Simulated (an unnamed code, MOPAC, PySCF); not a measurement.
C3H7Cl3Sn, SMILES `C[CH]([Sn]([Cl])([Cl])[Cl])C`, neutral singlet in the gas phase. In the def2 sets core potentials replace the inner electrons of Sn.

Z-matrix (Å, degrees):
```
C
H 1 1.1026
C 1 1.5203 2 110.56
H 3 1.1004 1 112.15 2 54.19
H 3 1.1015 4 108.08 1 -123.29
H 3 1.1032 4 107.69 5 -115.76
C 1 1.5203 2 110.55 3 -127.67
H 7 1.1004 1 112.14 2 -54.17
H 7 1.1015 8 108.08 1 123.29
H 7 1.1032 8 107.69 9 115.76
Sn 1 2.1579 2 103.48 7 -116.15
Cl 11 2.3409 1 112.93 2 -61.25
Cl 11 2.3409 1 112.91 2 60.92
Cl 11 2.3439 1 109.40 2 179.83
```
Charge 0, spin multiplicity 1.

All levels are single points at this geometry (PBE0-D3(BJ)/def2-SVP); Pople sets use spherical d functions. Orbital energies aren't observables, and empty levels follow the basis.

```tsv
level	HOMO (eV)	LUMO (eV)	gap (eV)	dipole (D)	vertical IE, Delta-SCF (eV)
B3LYP-D3(BJ)/def2-TZVP in the unnamed code	-8.21	-2.46	5.75	4.22	10.00
PBE-D3(BJ)/def2-TZVP in the unnamed code	-7.25	-3.06	4.19	4.17	9.63
B3LYP/6-31G* (LANL2DZ on Sn) in PySCF	-8.32	-2.43	5.89	4.65	10.19
PBE/6-31G* (LANL2DZ on Sn) in PySCF	-7.34	-3.07	4.27	4.64	9.79
AM1 in MOPAC	-10.22	-2.73	7.50	4.48	–
PM7 in MOPAC	-10.60	-1.48	9.13	4.14	–
```

The unnamed code is a quantum-chemistry and plane-wave program.
